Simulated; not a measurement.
Values are calculated unless marked as measured or tabulated.
Se3+, configuration [Ar] 3d9 4s2 4p1 5s1 (not the ground configuration).

Level of theory: Dirac Kohn-Sham, PBE, spin-unpolarised, spherical densities, finite nucleus; open shells are shared between the two j in proportion to 2j + 1; Fermi nuclear charge, rms radius 4.14 fm (a radial shooting solver on a logarithmic mesh with Libxc functionals).

Energy parts (hartree):
part                       energy
total                 -2424.91144
kinetic                2483.34383
electron-nucleus      -5794.05084
Hartree                 971.72954
exchange-correlation    -85.93397

Orbitals (lengths in bohr, moments of r in powers of bohr; <r^-3> diverges for s and p1/2; r(90%) holds 90 % of the orbital's charge):
1s1/2: occ. 2; eigenvalue (hartree) -461.5859; <r^4> 0.00001763; r(90%) 0.0788; <r> 0.04408
2s1/2: occ. 2; eigenvalue (hartree) -61.25358; <r^4> 0.003540; r(90%) 0.303; <r> 0.1956
2p1/2: occ. 2; eigenvalue (hartree) -55.17756; <r^4> 0.002452; r(90%) 0.276; <r> 0.1685
2p3/2: occ. 4; eigenvalue (hartree) -53.64298; <r^4> 0.002640; r(90%) 0.281; <r^-3> 1177; <r> 0.1723
3s1/2: occ. 2; eigenvalue (hartree) -9.91013; <r^4> 0.2192; r(90%) 0.846; <r> 0.5687
3p1/2: occ. 2; eigenvalue (hartree) -7.82684; <r^4> 0.2522; r(90%) 0.877; <r> 0.5748
3p3/2: occ. 4; eigenvalue (hartree) -7.60516; <r^4> 0.2698; r(90%) 0.892; <r^-3> 171.6; <r> 0.5848
3d3/2: occ. 3.6; eigenvalue (hartree) -4.01294; <r^4> 0.4202; r(90%) 0.987; <r^-3> 21.64; <r> 0.6018
3d5/2: occ. 5.4; eigenvalue (hartree) -3.97786; <r^4> 0.4301; r(90%) 0.993; <r^-3> 20.98; <r> 0.6055
4s1/2: occ. 2; eigenvalue (hartree) -2.11185; <r^4> 11.06; r(90%) 2.25; <r> 1.551
4p1/2: occ. 0.333333; eigenvalue (hartree) -1.60921; <r^4> 18.01; r(90%) 2.55; <r> 1.734
4p3/2: occ. 0.666667; eigenvalue (hartree) -1.58255; <r^4> 18.98; r(90%) 2.59; <r^-3> 20.79; <r> 1.758
5s1/2: occ. 1; eigenvalue (hartree) -0.78886; <r^4> 246.0; r(90%) 4.87; <r> 3.452

The highest occupied level is 5s1/2 at -21.466 eV. The electron density at the nucleus is 3.98e+04 e/bohr^3. Summed over all electrons, <r^2> = 29.68 bohr^2, which gives a Langevin (diamagnetic) susceptibility term of -23.5 x 10^-6 cm^3/mol.

Timing: the run behind this needed 0.13 s of wall time on one thread (processor not recorded).
